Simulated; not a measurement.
Neutral astatine inside a hard spherical wall (all orbitals vanish at R), configuration held at [Hg] 6p5 and not refilled when levels cross. Calculated with a radial shooting solver on a logarithmic mesh with Libxc functionals: scalar-relativistic Kohn-Sham, LDA (Slater exchange, Perdew-Wang correlation), spin-polarised, spherical densities, finite nucleus; open shells are filled with parallel spins first (spin-orbit coupling, left out, can overturn this in heavy ions); Fermi nuclear charge, rms radius 5.5391 fm. Eigenvalues in eV for spin up, with the zero of energy where the potential of the charges vanishes at infinity; a dash marks a level that is unbound or too diffuse for the functional's potential to be trusted. A positive occupied level is held by the wall or, in an anion where self-interaction has pushed it up, behind a barrier. The pressure on the wall is -dE/dV.

\begin{tabular}{lrrrrrrrrr}
R (bohr) & E (hartree) & kinetic (hartree) & e(5p) & e(5d) & e(6s) & e(6p) & e(7s, empty) & e(6d, empty) & pressure (GPa) \\ \hline
free & -22848.0044 & 26076.165 & -116.93 & -39.793 & -19.841 & -7.070 & -0.763 & - & 0 \\
15 & -22848.0044 & 26076.165 & -116.93 & -39.793 & -19.841 & -7.070 & -0.733 & 1.040 & < 0.0001 \\
10 & -22848.0043 & 26076.166 & -116.92 & -39.782 & -19.832 & -7.061 & -0.375 & 1.681 & 0.00393 \\
7 & -22847.9963 & 26076.235 & -116.58 & -39.447 & -19.544 & -6.785 & 1.681 & 3.371 & 0.541 \\
5 & -22847.8683 & 26077.015 & -114.13 & -37.070 & -17.594 & -4.625 & 10.359 & 8.722 & 18.3 \\
4 & -22847.4049 & 26079.322 & -109.49 & -32.654 & -13.805 & 0.218 & 26.657 & 17.903 & 135 \\
3.5 & -22846.6824 & 26082.565 & -104.80 & -28.269 & -9.524 & 6.003 & 44.591 & 27.836 & 411 \\
2.5 & -22840.0471 & 26109.371 & -81.809 & -6.705 & 18.882 & 44.093 & 145.92 & 84.779 & 6000 \\
\end{tabular}

Timing: 8 timed runs behind this took 0.27 to 0.33 s of wall time each (median 0.29 s), on one thread (processor not recorded).
